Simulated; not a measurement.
The same path of CH₃FSSiZn (8 atoms, charge 0, multiplicity 1) was run twice with different band settings. Lost on the way: Si4–H7. Made: S3–H7.

Level of theory: RKS r2SCAN-D4/def2-SVP.

Relaxed end points:

```xyz
8
Properties=species:S:1:pos:R:3
F 0.190 0.717 2.346
C 0.505 1.065 1.057
S 1.121 -0.396 0.076
Si -0.640 -0.941 -1.146
Zn -1.059 1.167 -0.213
H 1.346 1.778 1.090
H -0.159 -1.193 -2.539
H -1.304 -2.198 -0.673
```

```xyz
8
Properties=species:S:1:pos:R:3
F 0.832 0.405 2.147
C 0.395 0.845 0.940
S 1.006 -0.409 -0.449
Si -0.928 -0.279 -2.096
Zn -1.428 0.768 -0.006
H 0.990 1.744 0.667
H 0.554 -1.499 0.214
H -1.421 -1.575 -1.418
```

Common settings: movable images 7; climbing image yes; spring 5.0 eV/Å²; optimiser quadratic models (default); force threshold 0.05 eV/Å; end points relaxed.

| run | start path | iteration limit |
| --- | --- | --- |
| 1 | through a guess of the saddle point | 23 |
| 2 | straight line | 24 |

**Question.** What does each run give, and how far can it be trusted?

**Answer.** Run 1: converged after 13 iterations, highest image 2.607 eV above the first end. A vibrational analysis at the climbing image gives one clearly imaginary mode, 788i cm⁻¹: a first-order saddle point.
Run 2: converged after 14 iterations, highest image 2.607 eV above the first end. Another band between the same ends (7 images) ends at a top of the same energy, where a vibrational analysis finds 1 clearly imaginary mode.
The orbitals stay closed-shell, which can raise the energy where a bond breaks towards radicals; this wasn't checked here.

Wall times: r2SCAN-D4/def2-SVP relaxation (2 runs, 8 atoms), 1.7 to 3 min each; r2SCAN-D4/def2-SVP vibrational analysis, 3 min; r2SCAN-D4/def2-SVP path search (2 runs, 8 atoms), 10 to 11 min each. They ran on 2 threads of Intel Xeon Platinum 8259CL (Skylake/Cascade Lake). The times give a sense of scale, and aren't a controlled comparison. The hosts were shared, so the times are rough. The program was a development build.
